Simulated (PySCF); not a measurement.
`[F][Ag]1([F])<-[NH]=CC=[NH]->1` (Ag(dadH)F2) [radical] (doublet state). Method used: PySCF, PBE0-D3(BJ)/def2-SVP geometry optimisation, gas phase, def2 core potentials past Kr.

```
atom  x, y, z in Å
Ag1   -1.2024   -1.1937   -0.0090
N2     1.0341   -0.8499    0.0265
C3     1.4182    0.3584    0.0099
C4     0.3692    1.4177    0.0034
N5    -0.8418    1.0436   -0.0289
H6     1.7625   -1.5651    0.0257
H7     2.4744    0.6670    0.0003
H8     0.6875    2.4709    0.0251
H9    -1.5510    1.7780   -0.0299
F10   -3.1700   -0.9641   -0.0217
F11   -0.9809   -3.1629   -0.0014
```

**Question.** What is the longest distance between nuclei?

**Answer.** H8···F11 and H7···F10, 5.876 Å down to 5.875 Å.

**Question.** Work out the bond lengths Ag1–N5, Ag1–F10, C3–C4, C4–H8 in pm.

**Answer.** For Ag1–N5 the difference vector is (0.3606, 2.2373, -0.0199) Å, of length 2.2663 Å. Ag1–N5 226.6; Ag1–F10 198.1; C3–C4 149.1; C4–H8 110.0 pm.

**Question.** What is the repulsion energy of the bare nuclei, Σ ZA·ZB/RAB?

**Answer.** 697.71 Eh over 55 pairs, with full nuclear charges and distances in bohr; the largest single term is 112.99 Eh (Ag1 with F10).

**Question.** What are the angles N5–Ag1–F11, N2–Ag1–N5, F10–Ag1–F11, Ag1–N2–H6, C3–N2–H6, C4–N5–H9?

**Answer.** From the scalar product of the two bond vectors; for N5–Ag1–F11 it is -4.3260 Å² over 2.2663 × 1.9816 Å², cos θ = -0.9633. N5–Ag1–F11 164.4°; N2–Ag1–N5 72.1°; F10–Ag1–F11 103.1°; Ag1–N2–H6 126.8°; C3–N2–H6 116.8°; C4–N5–H9 116.8°.

**Question.** How far are the heavy atoms from their best plane (unweighted least squares)?

**Answer.** 0.008 Å rms; none is more than 0.014 Å off.

**Question.** Where is the centre of mass (commonest isotopes), and what is the radius of gyration?

**Answer.** Mass 200.939 u; centre at (-0.895, -0.889, -0.006) Å; Rg = √(Σ m r²/M) = 1.624 Å. As Ia + Ib + Ic = 2 Σ m r², the three principal moments sum to 1060.4 u·Å².

**Question.** Give the dihedral angles Ag1–N2–C3–C4, N2–C3–C4–H8, H6–N2–C3–C4, N2–Ag1–N5–H9, N5–Ag1–N2–H6, C3–C4–N5–H9.

**Answer.** Ag1–N2–C3–C4 1° (synperiplanar); N2–C3–C4–H8 178° (antiperiplanar); H6–N2–C3–C4 180° (antiperiplanar); N2–Ag1–N5–H9 -179° (antiperiplanar); N5–Ag1–N2–H6 -178° (antiperiplanar); C3–C4–N5–H9 180° (antiperiplanar). Dihedral signs follow IUPAC: positive where, seen along the central bond, the front bond turns clockwise onto the rear one.

**Question.** How far apart are these pairs, which share no bond: N2···F10, C3···H6, C4···F11, H6···F11?

**Answer.** N2···F10 4.206 Å (2 bonds apart); C3···H6 1.954 Å (2 bonds apart); C4···F11 4.775 Å (3 bonds apart); H6···F11 3.175 Å (3 bonds apart).

**Question.** Write the matrix of distances between heavy atoms (Å, lower triangle).

**Answer.** 
```
Ag1   0.000
N2    2.263  0.000
C3    3.046  1.268  0.000
C4    3.048  2.363  1.491  0.000
N5    2.266  2.666  2.362  1.268  0.000
F10   1.981  4.206  4.775  4.266  3.074  0.000
F11   1.982  3.068  4.261  4.775  4.209  3.103  0.000
```

PBE0-D3(BJ)/def2-SVP frequencies: not computed here. ⟨S²⟩ = 0.757 (exact for a doublet: 0.75).

For an open-shell metal species like this, the optimisation's SCF solution wasn't tested for stability and no frequencies at its level were run, so a lower state or another shape may exist.

Time and hardware: the PBE0-D3(BJ)/def2-SVP geometry optimisation behind this (11 atoms in its input) took 10 min of wall time on one thread (processor not recorded).
